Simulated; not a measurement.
Ideal-gas functions of CH5BFN (`NBCF`) at 400 K and 1 bar, from a frequency run at PBE0-D4/def2-TZVP.

Molar mass 60.87 g/mol, point group Cs (symmetry number 1), electronic degeneracy 1, moments of inertia 31.291, 90.514, 118.689 u Å². Harmonic wavenumbers (cm⁻¹, unscaled): 189, 203, 502, 554, 618, 807, 828, 906, 964, 1067, 1154, 1250, 1347, 1427, 1455, 1635, 2609, 3029, 3067, 3611, 3718.

Use S(trans) = R[1.5 ln M + 2.5 ln T − 1.1517]; rotational temperatures θ = 24.2544 K / I; S(rot) = R[ln(√π/σ · √(T³/θAθBθC)) + 1.5]; for each mode x = 1.438777 ν̃/T, S = R[x/(eˣ − 1) − ln(1 − e⁻ˣ)] and H = RT x/(eˣ − 1); 1 cm⁻¹ = 0.0119627 kJ/mol; R = 8.31446 J/(mol·K).

Problem. By hand: the entropy, in J/(mol·K).

Solution. Translation 166.2. Rotation: θ = 0.7751, 0.268, 0.2044 K, giving 105.1. Vibration, mode by mode: 11.68, 11.11, 4.45, 3.83, 3.20, 1.87, 1.76, 1.41, 1.19, 0.88, 0.68, 0.51, 0.39, 0.30, 0.28, 0.16, 0.01, 0.00, 0.00, 0.00, 0.00, in all 43.7. Electronic 0.0. Sum 315.0 J/(mol·K).

Problem. By hand: H − E and G − E in kJ/mol, counted from the electronic energy.

Solution. Zero-point energy ½ × 30940 × 0.0119627 = 185.1; thermal vibration 10.7; translation, rotation and pV give 4 RT = 13.3. H − E = 209.1 kJ/mol, and G − E = 209.1 − 400 × 315.0/1000 = 83.1 kJ/mol.

Vibration gives 14 % of the entropy. The sum counts one conformer and one mirror image; others add a mixing term.

Wall-clock times of runs on this molecule (9 atoms): PBE0-D4/def2-TZVP relaxation, 20 s; PBE0-D4/def2-TZVP vibrational analysis, 1.7 min. They ran on 2 threads of Arm Neoverse V1. The hosts were shared, so the times are rough. The program was a development build.
